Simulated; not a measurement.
I, configuration [Kr] 4d10 5s2 5p5. All-electron calculation, scalar-relativistic Kohn-Sham, PBEsol, spin-polarised, spherical densities, point nucleus; open shells are filled with parallel spins first (spin-orbit coupling, left out, can overturn this in heavy ions). Program: a radial shooting solver on a logarithmic mesh with Libxc functionals.

Unscreened Slater integrals over Kohn-Sham orbitals (hartree). They are taken over the spin-up orbitals.

\begin{tabular}{lr}
integral & value \\ \hline
F0(5p,5p) & 0.36765 \\
F2(5p,5p) & 0.19437 \\
F0(5p,5s) & 0.40497 \\
G1(5p,5s) & 0.26114 \\
F0(5p,4d) & 0.46808 \\
F2(5p,4d) & 0.12035 \\
G1(5p,4d) & 0.036468 \\
G3(5p,4d) & 0.033476 \\
F0(5s,5s) & 0.45879 \\
F0(5s,4d) & 0.56524 \\
G2(5s,4d) & 0.067369 \\
F0(4d,4d) & 0.97908 \\
F2(4d,4d) & 0.49483 \\
F4(4d,4d) & 0.32810 \\
\end{tabular}

Derived for the open shells (J is the average intra-shell exchange parameter used in DFT+U). 5p: J = F2/5 = 0.03887 hartree.

Time and hardware: the run behind this took 0.21 s of wall time on one thread (processor not recorded).
